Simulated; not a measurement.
Fm4+, 96 electrons, occupied as [Rn] 5f10.

All-electron calculation, Dirac Kohn-Sham, BLYP, spin-unpolarised, spherical densities, finite nucleus; open shells fill j = l - 1/2 first; Fermi nuclear charge, rms radius 5.89 fm (estimated from 0.836 A^(1/3) + 0.57 fm). Program: a radial shooting solver on a logarithmic mesh with Libxc functionals.

Energy parts (hartree):
total: -34879.4841
kinetic: 44892.7027
electron-nucleus: -91899.0343
Hartree: 12687.5052
exchange-correlation: -560.6577

Orbitals (lengths in bohr, moments of r in powers of bohr):
| orbital | occ. | eigenvalue (hartree) | <r^4> |
|---|---|---|---|
| 1s1/2 | 2 | -5225.586 | 1.242e-07 |
| 2s1/2 | 2 | -1009.737 | 0.00001608 |
| 2p1/2 | 2 | -978.1723 | 8.902e-06 |
| 2p3/2 | 4 | -763.2859 | 0.00001967 |
| 3s1/2 | 2 | -262.7549 | 0.0005711 |
| 3p1/2 | 2 | -247.9551 | 0.0004748 |
| 3p3/2 | 4 | -197.3733 | 0.0008435 |
| 3d3/2 | 4 | -174.0188 | 0.0005219 |
| 3d5/2 | 6 | -164.2991 | 0.0006113 |
| 4s1/2 | 2 | -71.31186 | 0.01113 |
| 4p1/2 | 2 | -64.39573 | 0.01105 |
| 4p3/2 | 4 | -50.66332 | 0.01838 |
| 4d3/2 | 4 | -39.72532 | 0.01836 |
| 4d5/2 | 6 | -37.28726 | 0.02099 |
| 4f5/2 | 6 | -22.87325 | 0.01953 |
| 4f7/2 | 8 | -22.19600 | 0.02080 |
| 5s1/2 | 2 | -17.71282 | 0.1807 |
| 5p1/2 | 2 | -14.84604 | 0.2080 |
| 5p3/2 | 4 | -11.27814 | 0.3497 |
| 5d3/2 | 4 | -7.07022 | 0.5326 |
| 5d5/2 | 6 | -6.53958 | 0.6188 |
| 5f5/2 | 6 | -1.90789 | 2.862 |
| 5f7/2 | 4 | -1.82718 | 3.207 |
| 6s1/2 | 2 | -3.82963 | 4.005 |
| 6p1/2 | 2 | -2.94176 | 5.998 |
| 6p3/2 | 4 | -2.32775 | 11.19 |

The highest occupied level is 5f7/2 at -49.720 eV. For comparison, the ionisation energy in NIST's Atomic Spectra Database is 55 eV (theoretical). In exact Kohn-Sham theory the highest level is minus the ionisation energy, but local and semilocal functionals leave it too shallow, through self-interaction and a potential that decays too fast; potentials with the right tail come closer. Summed over all electrons, <r^2> = 44.62 bohr^2, which gives a Langevin (diamagnetic) susceptibility term of -35.3 x 10^-6 cm^3/mol. The electron density at the nucleus is 1.218e+07 e/bohr^3. The density falls to 0.001 e/bohr^3 at r = 3.19 bohr.

Beside tabulated values, note that spin-unpolarised runs miss the spin-polarisation part of the exchange energy of open shells.

Timing: the run behind this took 0.21 s of wall time on one thread (processor not recorded).
